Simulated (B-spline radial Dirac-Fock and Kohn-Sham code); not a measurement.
ΔSCF core binding energies without Breit or QED terms, calculated with a B-spline atomic structure program.

A sound run for the Db⁵⁺ ion in the configuration [Rn] 5f14 (predicted ground configuration): The ground state converged in 10 iterations, with total energy -39693.80639 Ha, virial ratio 1.74836 and highest orbital energy -85.58 eV. ΔSCF binding energies: K (1s) 161973.4 eV, L3 (2p3/2) 23545.0 eV, M5 (3d5/2) 5226.0 eV.

A second run, with one unsound setting: The ground state converged in 10 iterations, with total energy -39692.80935 Ha, virial ratio 1.74850 and highest orbital energy -85.48 eV. ΔSCF binding energies: K (1s) 161971.8 eV, L3 (2p3/2) 23545.2 eV, M5 (3d5/2) 5225.8 eV.

```
iter   energy (Ha)        error
   1   -39675.78319549  6.51e+00
   2   -39687.94377122  6.49e-01
   3   -39692.58194705  1.59e-01
   4   -39692.78307112  6.85e-02
   5   -39692.80734400  2.00e-02
   6   -39692.80925520  2.95e-03
   7   -39692.80931026  1.57e-03
   8   -39692.80934544  2.20e-04
   9   -39692.80934606  3.32e-06
  10   -39692.80934606  9.48e-07
```

Task: Which fault fits the second run best?
A. too few quadrature points
B. damping too heavy
C. speed of light below Z
D. unbound anion

Result: A. The input had points = 2: points is too small to integrate the splines.
